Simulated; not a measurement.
CH$_{7}$AlOSi, SMILES `C[SiH2][AlH][OH]`. Total charge 0; spin multiplicity 1.

Cartesian coordinates in Å:
```
C 1.430 -0.670 0.902
Si -0.446 -0.646 0.768
Al -1.281 0.805 -1.020
O -0.080 1.541 -1.976
H 1.814 0.331 1.110
H 1.878 -1.009 -0.034
H 1.757 -1.337 1.703
H -0.950 -2.036 0.543
H -1.038 -0.215 2.072
H -2.806 1.110 -1.361
H -0.279 2.125 -2.706
```

(1) Give the diagnostics of a CCSD(T)/def2-TZVPP run (frozen core). (An estimate is asked.)

## Answers

(1) The program gave: T1 = 0.0124, largest single amplitude 0.030, largest double 0.026, (T) share of the correlation energy 3.4 %, 9 CCSD cycles. The RHF solution is stable towards an unrestricted one. T1 lies under the customary mark of 0.02 for closed shells.
